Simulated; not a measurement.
The lead ion Pb2+, 80 electrons, occupied as [Hg] (the NIST ground configuration).

All-electron calculation, Dirac Kohn-Sham, LDA (Slater exchange, Perdew-Zunger correlation), spin-unpolarised, spherical densities, finite nucleus; Fermi nuclear charge, rms radius 5.5012 fm. Program: a radial shooting solver on a logarithmic mesh with Libxc functionals.

Energy parts (eV):
part                       energy
total                  -569007.04
kinetic                 661447.55
electron-nucleus      -1438444.72
Hartree                 218285.00
exchange-correlation    -10294.87

Orbitals (lengths in bohr, moments of r in powers of bohr; r(max) is where P^2 peaks; r(90%) holds 90 % of the orbital's charge):
| orbital | occ. | eigenvalue (eV) | <r> | r(max) | <r^4> | r(90%) | small-component weight |
|---|---|---|---|---|---|---|---|
| 1s1/2 | 2 | -87865.68 | 0.01607 | 0.009854 | 3.548e-07 | 0.0294 | 9.77e-02 |
| 2s1/2 | 2 | -15719.00 | 0.06696 | 0.05743 | 0.00005083 | 0.105 | 2.25e-02 |
| 2p1/2 | 2 | -15107.98 | 0.05489 | 0.04199 | 0.00002991 | 0.0918 | 2.27e-02 |
| 2p3/2 | 4 | -12921.02 | 0.06381 | 0.04971 | 0.00004824 | 0.104 | 1.99e-02 |
| 3s1/2 | 2 | -3785.497 | 0.1741 | 0.1616 | 0.001836 | 0.256 | 7.58e-03 |
| 3p1/2 | 2 | -3507.347 | 0.1645 | 0.1504 | 0.001588 | 0.248 | 7.54e-03 |
| 3p3/2 | 4 | -3019.520 | 0.1808 | 0.1661 | 0.002257 | 0.271 | 6.74e-03 |
| 3d3/2 | 4 | -2557.743 | 0.1570 | 0.1288 | 0.001478 | 0.244 | 6.63e-03 |
| 3d5/2 | 6 | -2453.828 | 0.1619 | 0.1331 | 0.001641 | 0.251 | 6.42e-03 |
| 4s1/2 | 2 | -869.2584 | 0.3844 | 0.3630 | 0.04027 | 0.552 | 2.62e-03 |
| 4p1/2 | 2 | -748.5859 | 0.3854 | 0.3603 | 0.04240 | 0.560 | 2.52e-03 |
| 4p3/2 | 4 | -628.9156 | 0.4202 | 0.3921 | 0.05944 | 0.609 | 2.21e-03 |
| 4d3/2 | 4 | -431.1984 | 0.4248 | 0.3832 | 0.06854 | 0.633 | 2.01e-03 |
| 4d5/2 | 6 | -408.8560 | 0.4359 | 0.3929 | 0.07578 | 0.649 | 1.93e-03 |
| 4f5/2 | 6 | -152.5965 | 0.4508 | 0.3471 | 0.1160 | 0.716 | 1.57e-03 |
| 4f7/2 | 8 | -147.5603 | 0.4572 | 0.3516 | 0.1227 | 0.726 | 1.54e-03 |
| 5s1/2 | 2 | -160.8052 | 0.8536 | 0.7893 | 0.9613 | 1.22 | 7.08e-04 |
| 5p1/2 | 2 | -119.4051 | 0.9115 | 0.8269 | 1.303 | 1.31 | 6.21e-04 |
| 5p3/2 | 4 | -96.8205 | 1.004 | 0.9046 | 1.935 | 1.45 | 5.22e-04 |
| 5d3/2 | 4 | -39.6484 | 1.268 | 1.054 | 5.885 | 1.92 | 3.30e-04 |
| 5d5/2 | 6 | -37.0150 | 1.314 | 1.087 | 6.842 | 1.99 | 3.08e-04 |
| 6s1/2 | 2 | -27.8496 | 2.170 | 1.920 | 41.24 | 3.13 | 1.15e-04 |

The highest occupied level is 6s1/2 at -27.850 eV. Summed over all electrons, <r^2> = 45.82 bohr^2, which gives a Langevin (diamagnetic) susceptibility term of -36.3 x 10^-6 cm^3/mol. For comparison, the ionisation energy in NIST's Atomic Spectra Database is 31.937 eV (measured). In exact Kohn-Sham theory the highest level is minus the ionisation energy, but local and semilocal functionals leave it too shallow, through self-interaction and a potential that decays too fast; potentials with the right tail come closer.

Cost: the run behind this took 0.19 s of wall time on one thread (processor not recorded).
